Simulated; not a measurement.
Values are calculated unless marked as measured or tabulated.
Removal energies from the thorium ion Th3+, [Rn] 5f1, by Delta-SCF beside the eigenvalue of the level emptied. Code: a radial shooting solver on a logarithmic mesh with Libxc functionals. Model: scalar-relativistic Kohn-Sham, BLYP, spin-polarised, spherical densities, finite nucleus; Fermi nuclear charge, rms radius of each element as measured or else 0.836 A^(1/3) + 0.57 fm. Open shells are filled with parallel spins first.

| removed from | final configuration | Delta-SCF (eV) | -eigenvalue (eV) |
|---|---|---|---|
| 5f | [Rn] | 29.208 | 22.742 |
| 6p | [Hg] 5f1 6p5 | 47.823 | 42.402 |
| 6s | [Xe] 4f14 5d10 5f1 6s1 6p6 | 70.844 | 64.602 |
| 5d | [Xe] 4f14 5d9 5f1 6s2 6p6 | 117.19 | 108.41 |

Timing: 5 timed runs behind this took 0.43 to 0.62 s of wall time each (median 0.54 s), on one thread (processor not recorded).
